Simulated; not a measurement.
Rn V, 82 electrons, occupied as [Hg] 7p2 (not the ground configuration). All-electron calculation, Dirac Kohn-Sham, AM05, spin-unpolarised, spherical densities, finite nucleus; open shells fill j = l - 1/2 first; Fermi nuclear charge, rms radius 5.6915 fm. Program: a radial shooting solver on a logarithmic mesh with Libxc functionals.

Spin-orbit splittings of the eigenvalues, e(l+1/2) - e(l-1/2), with zeta = 2 splitting/(2l+1) and mean radii in bohr:

shell  occ.  splitting (eV)  zeta (eV)  <r> j=l-1/2  <r> j=l+1/2
2p        6            2747       1831      0.05104      0.06047
3p        6           621.2      414.2       0.1533       0.1704
3d       10           130.2      52.08       0.1475       0.1527
4p        6           156.4      104.3       0.3564       0.3918
4d       10           29.16      11.66       0.3924       0.4035
4f       14               ?          ?       0.4042       0.4100
5p        6           33.04      22.03       0.8095       0.8926
5d       10           4.580      1.832        1.040        1.071
7p        2           1.770      1.180        3.742        3.954

Estimate the 4f splitting.

Answer. 7.052 eV (zeta = 2.015 eV).

Cost: the run behind this took 0.16 s on one thread of Arm Neoverse V2. The host was shared, so the time is rough.
